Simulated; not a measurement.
Reactions of `FB1C=C1`.

Program: an electronic-structure code. Geometries: PBE0-D4/def2-TZVP. ΔE: electronic, gas phase. CCSD(T)/CBS adds triple-zeta CCSD(T) − MP2 to the extrapolated MP2 energy (def2 sets, frozen cores). This one scheme is used for every species, atoms too. Functionals use def2-TZVPP. No spin–orbit coupling; open shells (•) take unrestricted orbitals. Spin–orbit coupling would lower the free atoms: a little for B, C, F. Bonds to Br are less sure, by a few kJ/mol each and by 10 to 20 or more in all where they break to atoms, as the def2 sets lack core-valence functions. Scalar relativity is left out up to krypton. One conformer a species, not always the lowest.

| reaction | LDA (SPW92) (kJ/mol) |
| --- | --- |
| `FB1C=C1` + HBr → `BrB1C=C1` + H–F | 43 |
| `FB1C=C1` → `BC#CF` | 285 |
| `FB1C=C1` + CH₃OH → `OCB1C=C1` + H–F | 99 |
| `FB1C=C1` + HCl → `ClB1C=C1` + H–F | 34 |
| `FB1C=C1` + H₂ → `B1C=C1` + H–F | 90 |
| `FB1C=C1` → B• + 2 C• + F• + 2 H• | 3149 |
| `FB1C=C1` + BH₃ → `BB1C=C1` + H–F | 70 |
| `FB1C=C1` + CH₄ → `CB1C=C1` + H–F | 104 |

Task: Give the CCSD(T)/CBS values in the same order. (Best estimate.)

Result: the program gave: 30, 275, 101, 28, 77, 2694, 83, 100 kJ/mol.

Largest T1 diagnostic: 0.014, for `BC#CF`.

Wall times of runs on species here (2 to 10 atoms): PBE0-D4/def2-TZVPP single point (15 runs), 0.05 to 8 s each; PBE0-D4/def2-TZVP vibrational analysis (15 runs), 0.15 s to 6.6 min each. They ran on 2 threads of various AMD EPYC, Arm Neoverse and Intel Xeon processors (where recorded). Some hosts were shared with other jobs. The program was a development build.
